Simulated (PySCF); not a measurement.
C3H4FNSSi, SMILES Fc1scnc1[SiH3]. Atoms are numbered in the order given.

```xyz
11

F     -2.0408     0.0926     0.0000
C     -0.7452     0.3569     0.0000
S     -0.1928     1.9980     0.0000
C      1.4277     1.3682     0.0000
N      1.5275     0.0802     0.0000
C      0.2838    -0.5404     0.0000
Si     0.1635    -2.4142     0.0000
H      2.2815     2.0519     0.0000
H      0.8319    -2.9588    -1.2143
H     -1.2733    -2.8055     0.0000
H      0.8319    -2.9588     1.2143
```
Charge 0, spin multiplicity 1.

The structure is a stationary point at ωB97X-D3(BJ)/def2-SVP. This is a generated structure with no PubChem entry under its InChIKey; it may be hypothetical.

The numbers are results of ωB97X/def2-TZVP in PySCF, not measurements.

ESP charges are fitted to the potential on shells at 1.4 to 2.0 van der Waals radii. Atomic charges (e):

```tsv
atom	Löwdin	IAO	ESP fit	Mulliken	meta-Löwdin
F1	0.21	-0.24	-0.11	-0.17	-0.23
C2	-0.53	0.15	0.11	0.18	0.16
S3	0.70	0.30	0.02	0.07	0.25
C4	-0.46	-0.14	0.02	-0.02	-0.11
N5	0.10	-0.27	-0.44	-0.30	-0.24
C6	-0.38	-0.26	0.20	-0.12	-0.21
Si7	0.32	0.67	0.08	0.28	0.52
H8	0.13	0.18	0.19	0.17	0.14
H9	-0.03	-0.13	-0.01	-0.03	-0.09
H10	-0.03	-0.13	-0.04	-0.03	-0.10
H11	-0.03	-0.13	-0.01	-0.03	-0.09
```

Computed Mayer and Wiberg (Löwdin basis) orders of the bonds:
```json
[
 {"bond": "F1–C2", "Mayer": "1.09", "Wiberg": "1.80"},
 {"bond": "C2–S3", "Mayer": "1.28", "Wiberg": "1.51"},
 {"bond": "S3–C4", "Mayer": "1.24", "Wiberg": "1.55"},
 {"bond": "C4–N5", "Mayer": "1.75", "Wiberg": "2.09"},
 {"bond": "C2–C6", "Mayer": "1.62", "Wiberg": "1.75"},
 {"bond": "N5–C6", "Mayer": "1.14", "Wiberg": "1.47"},
 {"bond": "C6–Si7", "Mayer": "0.93", "Wiberg": "1.07"},
 {"bond": "C4–H8", "Mayer": "0.93", "Wiberg": "0.89"},
 {"bond": "Si7–H9", "Mayer": "0.96", "Wiberg": "0.95"},
 {"bond": "Si7–H10", "Mayer": "0.96", "Wiberg": "0.95"},
 {"bond": "Si7–H11", "Mayer": "0.96", "Wiberg": "0.95"}
]
```
